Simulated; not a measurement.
Input:

Input:
```yaml
crystal:
  periodic: [false, false, false]
  atoms:
    - {symbol: K, position_ang: [-0.00000000, -0.00000000, -1.27568737]}
    - {symbol: Cl, position_ang: [0.00000000, 0.00000000, 1.42576824]}
basis:
  gaussian:
    orbitals: def2-TZVP
hamiltonian:
  xc: b3lyp
  dispersion: d3bj
phonons: {temperatures: {t_min: 298.15, t_max: 298.15, t_step: 100}}
```

**Question.** Which total energy does the run end on?

**Answer.** -1060.24638 Eh (B3LYP-D3(BJ)/def2-TZVP). The basis has 70 functions.
